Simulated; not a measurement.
Fl, 114 electrons, occupied as [Rn] 5f14 6d10 7s2 7p2 (a chosen configuration; the ground configuration is not known).

Method: scalar-relativistic Kohn-Sham, PBE, spin-polarised, spherical densities, point nucleus; open shells are filled with parallel spins first (spin-orbit coupling, left out, can overturn this in heavy ions); computed with a radial shooting solver on a logarithmic mesh with Libxc functionals.

Energy parts (hartree):
total: -49435.8961
kinetic: 68228.9653
electron-nucleus: -134372.2913
Hartree: 17416.9406
exchange-correlation: -709.5107

Orbitals (lengths in bohr, moments of r in powers of bohr):
1s up: occ. 1; eigenvalue (hartree) -7493.807; <r^4> 5.352e-08
1s down: occ. 1; eigenvalue (hartree) -7493.807; <r^4> 5.352e-08
2s up: occ. 1; eigenvalue (hartree) -1540.788; <r^4> 6.430e-06
2s down: occ. 1; eigenvalue (hartree) -1540.788; <r^4> 6.430e-06
2p up: occ. 3; eigenvalue (hartree) -1128.981; <r^4> 8.423e-06
2p down: occ. 3; eigenvalue (hartree) -1128.980; <r^4> 8.423e-06
3s up: occ. 1; eigenvalue (hartree) -414.4521; <r^4> 0.0002318
3s down: occ. 1; eigenvalue (hartree) -414.4519; <r^4> 0.0002318
3p up: occ. 3; eigenvalue (hartree) -305.1986; <r^4> 0.0003655
3p down: occ. 3; eigenvalue (hartree) -305.1983; <r^4> 0.0003655
3d up: occ. 5; eigenvalue (hartree) -243.9133; <r^4> 0.0002974
3d down: occ. 5; eigenvalue (hartree) -243.9131; <r^4> 0.0002974
4s up: occ. 1; eigenvalue (hartree) -119.5142; <r^4> 0.004327
4s down: occ. 1; eigenvalue (hartree) -119.5140; <r^4> 0.004327
4p up: occ. 3; eigenvalue (hartree) -84.32881; <r^4> 0.007395
4p down: occ. 3; eigenvalue (hartree) -84.32853; <r^4> 0.007395
4d up: occ. 5; eigenvalue (hartree) -61.03335; <r^4> 0.009019
4d down: occ. 5; eigenvalue (hartree) -61.03307; <r^4> 0.009019
4f up: occ. 7; eigenvalue (hartree) -39.73688; <r^4> 0.008101
4f down: occ. 7; eigenvalue (hartree) -39.73661; <r^4> 0.008101
5s up: occ. 1; eigenvalue (hartree) -31.63673; <r^4> 0.06175
5s down: occ. 1; eigenvalue (hartree) -31.63623; <r^4> 0.06175
5p up: occ. 3; eigenvalue (hartree) -19.91850; <r^4> 0.1178
5p down: occ. 3; eigenvalue (hartree) -19.91805; <r^4> 0.1178
5d up: occ. 5; eigenvalue (hartree) -11.37804; <r^4> 0.1996
5d down: occ. 5; eigenvalue (hartree) -11.37743; <r^4> 0.1995
6s up: occ. 1; eigenvalue (hartree) -6.05523; <r^4> 1.022
6s down: occ. 1; eigenvalue (hartree) -6.05385; <r^4> 1.022
5f up: occ. 7; eigenvalue (hartree) -3.60532; <r^4> 0.4506
5f down: occ. 7; eigenvalue (hartree) -3.60446; <r^4> 0.4505
6p up: occ. 3; eigenvalue (hartree) -2.83962; <r^4> 2.699
6p down: occ. 3; eigenvalue (hartree) -2.83864; <r^4> 2.687
6d up: occ. 5; eigenvalue (hartree) -0.62716; <r^4> 13.03
6d down: occ. 5; eigenvalue (hartree) -0.61889; <r^4> 12.28
7s up: occ. 1; eigenvalue (hartree) -0.58893; <r^4> 42.34
7s down: occ. 1; eigenvalue (hartree) -0.56299; <r^4> 40.07
7p up: occ. 2; eigenvalue (hartree) -0.13266; <r^4> 377.8
7p down: occ. 0; eigenvalue (hartree) -0.08938; <r^4> 374.6

The highest occupied level is 7p up at -3.610 eV. Summed over all electrons, <r^2> = 93.05 bohr^2, which gives a Langevin (diamagnetic) susceptibility term of -73.7 x 10^-6 cm^3/mol.

The calculation behind this took 0.59 s of wall time on one thread (processor not recorded).
